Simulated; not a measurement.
Reactions of ClFH3NSn, SMILES `[NH2][SnH]([F])[Cl]`.

Gas-phase electronic energies from the program, PBE0-D4/def2-TZVP geometries. CCSD(T)/CBS is the MP2 limit (def2-TZVPP, def2-QZVPP) plus CCSD(T) − MP2 in def2-TZVPP, frozen cores. This one scheme is used for every species. DFT in def2-TZVPP. def2 core potentials past Kr. For Br, Sn outer-core shells are correlated without core-valence functions, which leaves a few kJ/mol of doubt a bond. Scalar relativity is left out up to krypton. Each species was taken in one conformer, which may not be the lowest.

```json
{"reaction": "`[NH2][SnH]([F])[Cl]` + `BO[SiH2]SC` → `C[S][SnH]([F])[Cl]` + `BO[SiH2]N`", "CCSD(T)/CBS(def2) (kJ/mol)": "-62"}
{"reaction": "`[NH2][SnH]([F])[Cl]` + HCl → `[F][SnH]([Cl])[Cl]` + NH₃", "CCSD(T)/CBS(def2) (kJ/mol)": "-77"}
{"reaction": "`[NH2][SnH]([F])[Cl]` + CH₃OH → `C[O][SnH]([F])[Cl]` + NH₃", "CCSD(T)/CBS(def2) (kJ/mol)": "?"}
{"reaction": "`[NH2][SnH]([F])[Cl]` + HBr → `[F][SnH]([Cl])[Br]` + NH₃", "CCSD(T)/CBS(def2) (kJ/mol)": "?"}
{"reaction": "`[NH2][SnH]([F])[Cl]` + `O[Si@@H](Cl)[Si@@H](O)Cl` → `[NH2][Sn]([F])([Cl])[Cl]` + `O[SiH2][SiH](O)Cl`", "CCSD(T)/CBS(def2) (kJ/mol)": "28"}
{"reaction": "`[NH2][SnH]([F])[Cl]` + `OC(F)(F)F` → `[F][SnH]([Cl])[O]C(F)(F)F` + NH₃", "CCSD(T)/CBS(def2) (kJ/mol)": "-23"}
```

(1) Fill in the missing values. (Best estimate.)

Largest T1 diagnostic: 0.014, for `C[O][SnH]([F])[Cl]`.

Answers

(1) Computed: `[NH2][SnH]([F])[Cl]` + CH₃OH → `C[O][SnH]([F])[Cl]` + NH₃: -22.5 kJ/mol; `[NH2][SnH]([F])[Cl]` + HBr → `[F][SnH]([Cl])[Br]` + NH₃: -93.2 kJ/mol.

Wall times of runs on species here (2 to 12 atoms): PBE0-D4/def2-TZVPP single point (16 runs), 0.2 to 6 s each on 2 to 4 threads, plus one NVIDIA H100 GPU for 2 of the runs; PBE0-D4/def2-TZVP vibrational analysis (12 runs), 1.5 s to 2.5 min each on 2 to 4 threads. They ran on various AMD EPYC and Arm Neoverse processors (where recorded). Some hosts and some GPUs were shared, and the program was a development build.
